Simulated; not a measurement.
Q: Coulomb parameter of the 5f shell of the neptunium ion Np2+ in the model configuration [Rn] 5f4 6d1, as a second difference U = [E(n + 1) + E(n - 1) - 2 E(n)] / (1)^2 with all orbitals relaxed. "Bare": the charge of the atom changes with n. "Screened": the 6d shell takes up the change at fixed total charge, which measures U(5f,5f) + U(6d,6d) - 2 U(5f,6d). All-electron calculation, Dirac Kohn-Sham, PBEsol, spin-unpolarised, spherical densities, point nucleus; open shells are shared between the two j in proportion to 2j + 1. Program: a radial shooting solver on a logarithmic mesh with Libxc functionals. Estimate both.

A: U(bare) = 12.215 eV, U(screened by 6d) = 2.074 eV.

Cost: 5 timed runs behind this took 0.17 to 0.19 s of wall time each (median 0.18 s), on one thread (processor not recorded).
